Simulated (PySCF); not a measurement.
Isomers of C3H8Si2. All species are isolated molecules in the gas phase. One relaxed conformer stands for each flexible species; it need not be the lowest. Strings in code marks are SMILES.

The HOMO from two functionals at the same geometries (B3LYP-D3(BJ)/def2-TZVP), both in PySCF: PBE-D3(BJ)/def2-TZVP and ωB97X-D3(BJ)/def2-TZVP. 

| species | ωB97X-D3(BJ)/def2-TZVP (eV) |
|---|---|
| `CC1=C[Si@@H]1[SiH3]` | -9.50 |
| `C[SiH2]C=C=[SiH2]` | -8.21 |
| `[SiH2]=C=CC[SiH3]` | -8.40 |

Task: What does PBE-D3(BJ)/def2-TZVP give for each?

Result: 
- `CC1=C[Si@@H]1[SiH3]`: -6.08
- `C[SiH2]C=C=[SiH2]`: -5.17
- `[SiH2]=C=CC[SiH3]`: -5.29
Over these rows, drawn at random from the members with no instability flagged (it was tested for open shells, ions and some series alone), PBE minus ωB97X-D3(BJ): mean +3.19 eV, from +3.05 eV to +3.42 eV.
